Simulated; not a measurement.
All-electron atom: Tl4+ in [Xe] 4f14 5d9 (the NIST ground configuration).

Method: Dirac Kohn-Sham, LDA (Slater exchange, Perdew-Zunger correlation), spin-unpolarised, spherical densities, point nucleus; open shells fill j = l - 1/2 first; computed with a radial shooting solver on a logarithmic mesh with Libxc functionals.

Energy parts (hartree):
part                       energy
total                 -20273.8492
kinetic                23496.5474
electron-nucleus      -51118.7758
Hartree                 7717.7116
exchange-correlation    -369.3324

Orbitals (lengths in bohr, moments of r in powers of bohr; <r^-3> diverges for s and p1/2):
1s1/2: occ. 2; eigenvalue (hartree) -3140.958
2s1/2: occ. 2; eigenvalue (hartree) -560.2258
2p1/2: occ. 2; eigenvalue (hartree) -537.9192
2p3/2: occ. 4; eigenvalue (hartree) -462.0745; <r^-3> 22380
3s1/2: occ. 2; eigenvalue (hartree) -134.9931
3p1/2: occ. 2; eigenvalue (hartree) -124.9274
3p3/2: occ. 4; eigenvalue (hartree) -108.0689; <r^-3> 5255
3d3/2: occ. 4; eigenvalue (hartree) -91.43050; <r^-3> 921.6
3d5/2: occ. 6; eigenvalue (hartree) -87.82808; <r^-3> 756.3
4s1/2: occ. 2; eigenvalue (hartree) -31.42612
4p1/2: occ. 2; eigenvalue (hartree) -27.09320
4p3/2: occ. 4; eigenvalue (hartree) -22.98454; <r^-3> 1284
4d3/2: occ. 4; eigenvalue (hartree) -15.90664; <r^-3> 203.7
4d5/2: occ. 6; eigenvalue (hartree) -15.14009; <r^-3> 163.2
5s1/2: occ. 2; eigenvalue (hartree) -6.50079
4f5/2: occ. 6; eigenvalue (hartree) -5.99130; <r^-3> 35.29
4f7/2: occ. 8; eigenvalue (hartree) -5.82197; <r^-3> 33.46
5p1/2: occ. 2; eigenvalue (hartree) -5.03520
5p3/2: occ. 4; eigenvalue (hartree) -4.27395; <r^-3> 234.6
5d3/2: occ. 4; eigenvalue (hartree) -2.24561; <r^-3> 24.81
5d5/2: occ. 5; eigenvalue (hartree) -2.15443; <r^-3> 19.47

The highest occupied level is 5d5/2 at -58.625 eV. For comparison, the ionisation energy in NIST's Atomic Spectra Database is 62.6 eV (measured). In exact Kohn-Sham theory the highest level is minus the ionisation energy, but local and semilocal functionals leave it too shallow, through self-interaction and a potential that decays too fast; potentials with the right tail come closer.

Beside tabulated values, note that spin-unpolarised runs miss the spin-polarisation part of the exchange energy of open shells.

Cost: the run behind this needed 0.19 s of wall time on one thread (processor not recorded).
